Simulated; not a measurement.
Species: the fermium ion Fm37+. Configuration: [Kr] 4d10 4f14 5s2 5p1 (the NIST ground configuration).

Calculated with a radial shooting solver on a logarithmic mesh with Libxc functionals: Dirac Kohn-Sham, relativistic LDA (MacDonald-Vosko exchange, VWN5 correlation), spin-unpolarised, spherical densities, finite nucleus; open shells fill j = l - 1/2 first; Fermi nuclear charge, rms radius 5.89 fm (estimated from 0.836 A^(1/3) + 0.57 fm).

Energy parts (eV):
total: -927958.32
kinetic: 1192261.78
electron-nucleus: -2368554.33
Hartree: 259219.57
exchange-correlation: -10885.34

Orbitals (lengths in bohr, moments of r in powers of bohr; r(max) is where P^2 peaks; r(90%) holds 90 % of the orbital's charge):
[
 {"orbital": "1s1/2", "occ.": "2", "eigenvalue (eV)": "-142214.5", "<r>": "0.01208", "r(90%)": "0.0226", "r(max)": "0.006970"},
 {"orbital": "2s1/2", "occ.": "2", "eigenvalue (eV)": "-28460.30", "<r>": "0.04973", "r(90%)": "0.0792", "r(max)": "0.04277"},
 {"orbital": "2p1/2", "occ.": "2", "eigenvalue (eV)": "-27613.35", "<r>": "0.03973", "r(90%)": "0.0680", "r(max)": "0.02971"},
 {"orbital": "2p3/2", "occ.": "4", "eigenvalue (eV)": "-21863.64", "<r>": "0.05103", "r(90%)": "0.0830", "r(max)": "0.03968"},
 {"orbital": "3s1/2", "occ.": "2", "eigenvalue (eV)": "-8264.495", "<r>": "0.1298", "r(90%)": "0.192", "r(max)": "0.1211"},
 {"orbital": "3p1/2", "occ.": "2", "eigenvalue (eV)": "-7869.499", "<r>": "0.1211", "r(90%)": "0.184", "r(max)": "0.1114"},
 {"orbital": "3p3/2", "occ.": "4", "eigenvalue (eV)": "-6508.343", "<r>": "0.1412", "r(90%)": "0.212", "r(max)": "0.1309"},
 {"orbital": "3d3/2", "occ.": "4", "eigenvalue (eV)": "-5889.007", "<r>": "0.1210", "r(90%)": "0.188", "r(max)": "0.09978"},
 {"orbital": "3d5/2", "occ.": "6", "eigenvalue (eV)": "-5624.735", "<r>": "0.1268", "r(90%)": "0.196", "r(max)": "0.1049"},
 {"orbital": "4s1/2", "occ.": "2", "eigenvalue (eV)": "-3045.042", "<r>": "0.2775", "r(90%)": "0.397", "r(max)": "0.2671"},
 {"orbital": "4p1/2", "occ.": "2", "eigenvalue (eV)": "-2860.079", "<r>": "0.2738", "r(90%)": "0.397", "r(max)": "0.2618"},
 {"orbital": "4p3/2", "occ.": "4", "eigenvalue (eV)": "-2480.190", "<r>": "0.3106", "r(90%)": "0.447", "r(max)": "0.2980"},
 {"orbital": "4d3/2", "occ.": "4", "eigenvalue (eV)": "-2188.056", "<r>": "0.3023", "r(90%)": "0.445", "r(max)": "0.2835"},
 {"orbital": "4d5/2", "occ.": "6", "eigenvalue (eV)": "-2118.832", "<r>": "0.3125", "r(90%)": "0.459", "r(max)": "0.2934"},
 {"orbital": "4f5/2", "occ.": "6", "eigenvalue (eV)": "-1734.079", "<r>": "0.2912", "r(90%)": "0.443", "r(max)": "0.2423"},
 {"orbital": "4f7/2", "occ.": "8", "eigenvalue (eV)": "-1714.131", "<r>": "0.2959", "r(90%)": "0.449", "r(max)": "0.2465"},
 {"orbital": "5s1/2", "occ.": "2", "eigenvalue (eV)": "-1495.900", "<r>": "0.5245", "r(90%)": "0.731", "r(max)": "0.5221"},
 {"orbital": "5p1/2", "occ.": "1", "eigenvalue (eV)": "-1413.153", "<r>": "0.5313", "r(90%)": "0.745", "r(max)": "0.5277"},
 {"orbital": "5p3/2", "occ.": "0", "eigenvalue (eV)": "-1284.889", "<r>": "0.5834", "r(90%)": "0.815", "r(max)": "0.5848"}
]

The highest occupied level is 5p1/2 at -1413.2 eV. The electron density at the nucleus is 1.194e+07 e/bohr^3. For comparison, the ionisation energy in NIST's Atomic Spectra Database is 1420 eV (theoretical). In exact Kohn-Sham theory the highest level is minus the ionisation energy, but local and semilocal functionals leave it too shallow, through self-interaction and a potential that decays too fast; potentials with the right tail come closer.

Beside tabulated values, note that spin-unpolarised runs miss the spin-polarisation part of the exchange energy of open shells.

Timing: the calculation behind this took 0.12 s of wall time on one thread (processor not recorded).
